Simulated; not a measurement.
## Energy profile

The step: CH₆GeO₂ ([CH3][O][GeH2][OH]) → GeH₂O ([O][GeH2]) + CH₄O ([CH3][OH]) (still joined by a long Ge–O bond); bonds formed: O2–H5; bonds broken: O4–H5; bonds weakened to dative contacts: Ge1–O2 (atoms numbered as in the saddle structure below).

Ge1  (-1.060, 1.182, -0.150)
O2  (0.551, 0.161, 0.474)
C3  (0.744, -1.226, 0.216)
O4  (0.119, 1.825, -1.173)
H5  (0.859, 0.807, -0.336)
H6  (-1.570, 1.924, 1.099)
H7  (-2.034, 0.076, -0.611)
H8  (0.390, -1.495, -0.783)
H9  (0.196, -1.798, 0.964)
H10  (1.807, -1.456, 0.300)
(Å)

Electronic energies by CCSD(T) at an estimated basis limit (MP2 extrapolated from triple and quadruple zeta, plus CCSD(T) − MP2 in triple zeta), on PBE0-D4/def2-TZVP structures; CH₆GeO₂, singlet; no counterpoise correction. Program: an electronic-structure code. Basis: def2-TZVPP and def2-QZVPP. Cores are frozen in the correlated methods. Filled d shells of the heavier atoms are correlated. The def2 sets are not built for correlating such inner shells, so the correlated values are less sure here. Extrapolation: Hartree–Fock as exp(−7.88 √X), correlation as X^−2.97.

Question: Give the profile in kJ/mol, counted from the start structure. (Judge from chemistry; the value comes from the calculation.)

Answer: The calculation gives:
```tsv
point	kJ/mol
start structure	0.0
saddle	192.3
end structure	182.8
separated: GeH₂O (linked as [O][GeH2]; Ge1, O4, H6, H7; singlet) + CH₄O (linked as [CH3][OH]; O2, C3, H5, H8, H9, H10; singlet)	255.7
```

No T1 diagnostic of these runs exceeds 0.023.

For scale, one of the runs: CCSD(T)/def2-TZVPP, 225 basis functions, launched by `dft run in.yaml --threads 4 --pin off --events-out ev --progress --plain --max-ram 9574MiB`. Time: 3 min of wall clock on 4 CPU threads of an Intel Xeon; the host was shared. Peak host memory: 3.9 GiB.
